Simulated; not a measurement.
The same ligand exchange along the group B, Al, Ga, In.

Calculated with an electronic-structure code (gas phase, PBE0-D4/def2-TZVP geometries, no zero-point term in ΔE). CBS: MP2 limit from def2 TZ/QZ plus the TZ coupled-cluster correction, frozen cores. This one scheme is used for every species. def2 core potentials past Kr. For Ga, In outer-core shells are correlated without core-valence functions, which leaves a few kJ/mol of doubt a bond. Scalar relativity is left out up to krypton. One conformer a species, not always the lowest.

```
                                                reaction  CCSD(T)/CBS(def2) (kJ/mol)
                     `CNB(F)F` + NH₃ → `NB(F)F` + CH₃NH₂                           ?
`C[NH][Al]([F])[F]` + NH₃ → `[NH2][Al]([F])[F]` + CH₃NH₂                          -1
`C[NH][Ga]([F])[F]` + NH₃ → `[NH2][Ga]([F])[F]` + CH₃NH₂                           3
`C[NH][In]([F])[F]` + NH₃ → `[NH2][In]([F])[F]` + CH₃NH₂                          -1
```

Task: Fill in the missing values. (Estimate.)

Result: the program gave: `CNB(F)F` + NH₃ → `NB(F)F` + CH₃NH₂: +9.5 kJ/mol.

Largest T1 diagnostic: 0.016, for `[NH2][In]([F])[F]`.

Wall times of runs on species here (4 to 9 atoms): PBE0-D4/def2-TZVP relaxation (10 runs), 2.4 to 49 s each; PBE0-D4/def2-TZVP vibrational analysis (10 runs), 7.5 s to 3.8 min each. They ran on 2 to 4 threads of various AMD EPYC and Arm Neoverse processors (where recorded). Some hosts were shared, and the program was a development build.
